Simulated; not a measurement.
Results of a calculation; reference values are marked as such.
All-electron atom: Nb3+ in [Kr] 4d2.

Code: a radial shooting solver on a logarithmic mesh with Libxc functionals. Model: Dirac Kohn-Sham, LDA (Slater exchange, Perdew-Wang correlation), spin-unpolarised, spherical densities, finite nucleus; open shells are shared between the two j in proportion to 2j + 1; Fermi nuclear charge, rms radius 4.324 fm.

Energy parts (eV):
| part | energy |
|---|---|
| total | -103792.407 |
| kinetic | 107408.653 |
| electron-nucleus | -249590.748 |
| Hartree | 41487.592 |
| exchange-correlation | -3097.905 |

Orbitals (lengths in bohr, moments of r in powers of bohr; r(max) is where P^2 peaks):
orbital,occ.,eigenvalue (eV),r(max),<r>,small-component weight
1s1/2,2,-18804.02,0.02352,0.03613,2.23e-02
2s1/2,2,-2657.614,0.1335,0.1579,4.54e-03
2p1/2,2,-2443.330,0.1039,0.1347,4.55e-03
2p3/2,4,-2347.720,0.1076,0.1392,4.41e-03
3s1/2,2,-469.0089,0.3962,0.4438,1.20e-03
3p1/2,2,-388.2794,0.3834,0.4391,1.14e-03
3p3/2,4,-372.7662,0.3927,0.4497,1.11e-03
3d3/2,4,-229.6399,0.3322,0.4311,9.93e-04
3d5/2,6,-226.7479,0.3349,0.4346,9.82e-04
4s1/2,2,-88.9922,1.026,1.145,2.70e-04
4p1/2,2,-66.2534,1.097,1.253,2.27e-04
4p3/2,4,-64.0214,1.121,1.281,2.19e-04
4d3/2,0.8,-30.9294,1.395,1.706,1.26e-04
4d5/2,1.2,-30.6932,1.405,1.718,1.25e-04
4f5/2,0,-9.9345,3.487,4.063,1.93e-05
4f7/2,0,-9.9333,3.488,4.064,1.93e-05
5s1/2,0,-25.7264,2.551,2.771,6.05e-05
5p1/2,0,-20.1476,2.907,3.165,4.90e-05
5p3/2,0,-19.7649,2.961,3.219,4.78e-05
5d3/2,0,-12.0434,4.125,4.427,3.11e-05
5d5/2,0,-11.9956,4.144,4.445,3.09e-05

The highest occupied level is 4d5/2 at -30.693 eV. The density falls to 0.001 e/bohr^3 at r = 3.30 bohr.

The run behind this took 0.14 s of wall time on one thread (processor not recorded).
